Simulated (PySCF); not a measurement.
This PySCF input asks for the NMR shieldings of C4H10AsBS; the geometry comes from GFN2-xTB.

```python
import basis_set_exchange as bse
import numpy as np
from pyscf import gto, dft
from pyscf.prop import nmr

atoms = """
C    -2.191793   -0.528233    0.628632
C    -1.287363   -0.297958   -0.519097
S    -1.487767   -0.986398   -2.030156
C     0.040419    0.265429   -0.488887
B     0.460712   -0.772221   -1.759674
As    2.686711    0.749040    0.562776
C     0.756305    0.346575    0.842395
H    -3.189674   -0.787928    0.282130
H    -1.816509   -1.356328    1.234563
H    -2.231409    0.353445    1.268191
H     0.070228    1.237024   -0.988966
H     0.862334   -1.803108   -1.350050
H     0.999148   -0.296684   -2.693808
H     2.887902    1.217265    1.984237
H     2.435853    2.180848    0.167877
H     0.310455    1.107675    1.492633
H     0.687451   -0.616414    1.357294
"""
names = dict.fromkeys(["C", "S", "B", "As", "H"], "pcSseg-1")
basis = {el: gto.basis.parse(bse.get_basis(n, elements=[el], fmt="nwchem")) for el, n in names.items()}
mol = gto.M(atom=atoms, basis=basis, charge=0, verbose=0)
mf = dft.RKS(mol, xc="PBE0")
mf.grids.level = 2
mf.grids.alignment = dft.numint.BLKSIZE   # the property module wants whole blocks of grid points
mf.conv_tol = 1e-9
mf.kernel()

calc = nmr.RKS(mf)   # GIAO
C = mf.mo_coeff
Co = C[:, mf.mo_occ > 0]
resp = mf.gen_response(singlet=True, hermi=2)
def vind(x):   # induced exchange potential for any number of trial vectors
    d = np.einsum("pi,xij,qj->xpq", C, 2 * x.reshape(-1, C.shape[1], Co.shape[1]), Co, optimize=True)
    return np.einsum("xpq,pi,qj->xij", resp(d - d.transpose(0, 2, 1)), C, Co, optimize=True).ravel()
mo1, _ = nmr.rhf.solve_mo1(calc, with_cphf=vind)
sigma = calc.kernel(mo1)
for i, s in enumerate(sigma):   # ppm
    w = np.linalg.eigvalsh((s + s.T) / 2)
    print("%2d %-2s iso %8.1f  s11 %8.1f  s22 %8.1f  s33 %8.1f" % (i, mol.atom_pure_symbol(i), w.mean(), *w))
```

Task: What are the results?

Result: 
```
 0 C  iso    151.3  s11    124.7  s22    147.0  s33    182.2
 1 C  iso    -98.6  s11   -225.5  s22   -207.8  s33    137.5
 2 S  iso     60.0  s11   -328.6  s22   -186.1  s33    694.7
 3 C  iso    115.5  s11     53.2  s22    116.8  s33    176.7
 4 B  iso    116.4  s11     98.8  s22    108.7  s33    141.8
 5 As iso   1725.8  s11   1557.5  s22   1682.2  s33   1937.7
 6 C  iso    165.1  s11    146.4  s22    165.7  s33    183.3
 7 H  iso     28.8  s11     25.2  s22     28.3  s33     32.9
 8 H  iso     29.0  s11     25.7  s22     28.2  s33     33.2
 9 H  iso     28.9  s11     24.4  s22     28.9  s33     33.2
10 H  iso     28.0  s11     23.1  s22     29.2  s33     31.6
11 H  iso     29.4  s11     27.0  s22     29.8  s33     31.5
12 H  iso     28.7  s11     25.0  s22     29.6  s33     31.6
13 H  iso     28.5  s11     21.1  s22     24.2  s33     40.3
14 H  iso     28.7  s11     21.6  s22     25.1  s33     39.5
15 H  iso     28.7  s11     21.7  s22     29.1  s33     35.5
16 H  iso     30.3  s11     25.1  s22     30.5  s33     35.4
```

These numbers come from an equivalent density-fitted implementation of the same equations, which agrees with the script to about 0.01 ppm for H and up to a few tenths of a ppm for heavy atoms, so last digits may differ.

Relativistic effects, spin–orbit coupling among them, are left out; they matter for As and for the light atoms bonded to it.

Size and cost of the density-fitted run: 200 basis functions, 48 s wall time on 1 thread of an Arm Neoverse V1, shared host; peak memory 0.88 GiB.
